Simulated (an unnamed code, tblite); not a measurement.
Cost and result up the ladder for Ga(CO)H3 (CH3GaO) (6 atoms). Charge 0, multiplicity 1. Geometry: PBE0-D4/def2-TZVP.

```xyz
6

Ga   -0.0471   -0.8484   -0.1245
C     0.0908    1.3415    0.1898
O     0.1322    2.4470    0.3607
H     0.0794   -1.2032    1.4032
H     1.2208   -0.9534   -1.0484
H    -1.4760   -0.7835   -0.7808
```

The unnamed code on 4 threads of Arm Neoverse V1 on a shared host; xTB runs through tblite. Times are rough, summed over both states, and most runs start from the orbitals of an earlier one. PBE0-D4/def2-TZVP serves as the yardstick here, not as an exact answer. The other state is a triplet.

The xTB rows come from tblite. HOMO above LUMO, or a gap near zero within one spin, warns that the state may not be the lowest or that an electron is smeared out.

xTB has no spin-polarisation term.

```
              level  functions  wall time  vertical triplet (eV)  difference from PBE0-D4/def2-TZVP (eV)                                  remarks
           GFN2-xTB         20          –                   4.17                                   -1.59                                        –
           GFN1-xTB         23          –                   5.01                                   -0.76                                        –
   PBE-D4/def2-TZVP        128      4.1 s                   5.52                                   -0.25  gap within one spin near zero (triplet)
  PBE0-D4/def2-TZVP        128        6 s                   5.77                                    0.00                                        –
r2SCAN-D4/def2-TZVP        128      9.1 s                   5.64                                   -0.13                                        –
```
